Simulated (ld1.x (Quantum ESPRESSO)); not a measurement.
# Pseudopotential generation for thulium: ultrasoft, PBE, scalar-relativistic.

ld1.x (Quantum ESPRESSO) 7.5 input, shortened:

```
&input
   title='Tm', zed=69., rel=1, dft='PBE', iswitch=3,
   config='[Xe] 4f13 5d0 6s1.75 6p0'
 /
 &inputp
   pseudotype=3, tm=.true., lloc=-1, rcloc=2.45,
   nlcc=.true., new_core_ps=.true., rcore=0.65
 /
8
5S  1  0   2.00   0.00  1.95  2.10  0.0
6S  2  0   1.75   0.00  1.95  2.10  0.0
5P  2  1   6.00   0.00  2.30  2.40  0.0
6P  3  1   0.00   0.00  2.30  2.40  0.0
5D  3  2   0.00   0.00  2.60  3.65  0.0
5D  3  2   0.00   1.25  2.60  3.65  0.0
4F  4  3  13.00   0.00  1.25  1.35  0.0
4F  4  3   0.00   2.40  1.25  1.35  0.0
 &test
   configts(1)='4f13 5s2 5p6 5d0 6s1.75 6p0'
 /
```

All-electron outer shells of the reference configuration (PBE, scalar-relativistic, ld1.x):

```
shell  level (eV)  outermost node (bohr)  outermost maximum (bohr)
   4p     -327.84                   0.26                      0.49
   4d     -173.14                   0.24                      0.50
   5s      -54.93                   0.59                      1.10
   5p      -28.46                   0.63                      1.26
   6s       -5.13                   1.49                      3.29
   4f       -4.63                      –                      0.50
   6p       -2.14                   1.83                      4.50
   5d       -2.10                   0.72                      2.07
```

Calculated quality:

```json
{
  "Configuration tests": "test run stopped at test 4 of 7 (negative rho)",
  "Lowest eigenvalue of the overlap operator": "-0.59 (s channel); it is negative, so in a basis up to 400 Ry S is not positive definite and the file is unfit for use"
}
```

A Bessel basis up to 400 Ry misses an occupied level by 0.92 Ry, so cutoffs and ghosts were not judged. Its overlap operator is not positive definite in a basis up to 400 Ry (lowest eigenvalue s -0.59), so the file is unfit for use: the generalised eigenproblem breaks down once the basis is large enough, and its test numbers describe a broken file. The potential misses its own reference levels by up to 1.2 eV, so it is not fit for use.

Generation and tests took about 2.4 s on one core of a shared server CPU.
